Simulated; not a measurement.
Ligand-field states of cis-[CrBr2(acac)2]2- (C₁₀H₁₄Br₂CrO₄²⁻) at its PBE-D4/def2-SVP geometry (relaxed as a quintet).

```tsv
atom	x (Å)	y (Å)	z (Å)
Cr1	-0.671	1.416	0.308
Br2	1.248	2.922	1.171
Br3	-2.509	3.192	0.610
O4	0.699	-0.081	0.036
C5	1.440	-0.576	0.963
C6	2.795	-1.080	0.487
C7	1.133	-0.600	2.340
C8	-0.023	0.029	2.881
C9	-0.110	0.243	4.388
O10	-0.972	0.529	2.189
H11	3.335	-1.676	1.254
H12	2.673	-1.687	-0.437
H13	3.418	-0.199	0.214
H14	1.893	-0.995	3.035
H15	0.596	-0.392	4.965
H16	-1.148	0.063	4.743
H17	0.121	1.312	4.599
O18	-0.356	1.902	-1.707
C19	-0.278	0.977	-2.581
C20	0.773	1.167	-3.671
C21	-1.054	-0.216	-2.568
C22	-1.887	-0.575	-1.483
C23	-2.668	-1.883	-1.544
O24	-2.049	0.092	-0.400
H25	1.782	1.035	-3.218
H26	0.667	0.450	-4.514
H27	0.734	2.208	-4.062
H28	-0.946	-0.929	-3.402
H29	-2.548	-2.417	-2.510
H30	-3.749	-1.686	-1.372
H31	-2.337	-2.549	-0.716
```

CASSCF(4,5) on the Cr 3d shell in def2-SVP, averaged with equal weights over 5 quintets and 12 triplets and 6 singlets, then SC-NEVPT2; no spin–orbit coupling. The space holds no ligand orbitals and no second d shell, so covalent complexes are described poorly.

Problem. Estimate the states' energies above the lowest.

Solution. 
| state | CASSCF (cm⁻¹) | NEVPT2 (cm⁻¹) |
| --- | --- | --- |
| quintet 1 | 0 | 0 |
| quintet 2 | 155 | 642 |
| quintet 3 | 9089 | 10064 |
| quintet 4 | 9584 | 10534 |
| quintet 5 | 9914 | 10947 |
| triplet 1 | 12000 | 10136 |
| triplet 2 | 12294 | 10538 |
| triplet 3 | 12595 | 10794 |
| triplet 4 | 19556 | 18899 |
| triplet 5 | 19601 | 18949 |
| triplet 6 | 20172 | 18814 |
| triplet 7 | 20433 | 19051 |
| triplet 8 | 20598 | 19259 |
| triplet 9 | 21104 | 20045 |
| triplet 10 | 21146 | 19996 |
| triplet 11 | 21449 | 20284 |
| triplet 12 | 23096 | 21397 |
| singlet 1 | 21881 | 19293 |
| singlet 2 | 22173 | 19707 |
| singlet 3 | 22277 | 19606 |
| singlet 4 | 23050 | 20994 |
| singlet 5 | 23209 | 21354 |
| singlet 6 | 27772 | 24698 |
The lowest NEVPT2 state is a quintet. Hardware: 2 threads of AMD EPYC 7R13 on a shared host and a share (18 GiB) of an NVIDIA H100 80GB HBM3. Wall time 14 min, peak host memory 3.8 GiB.
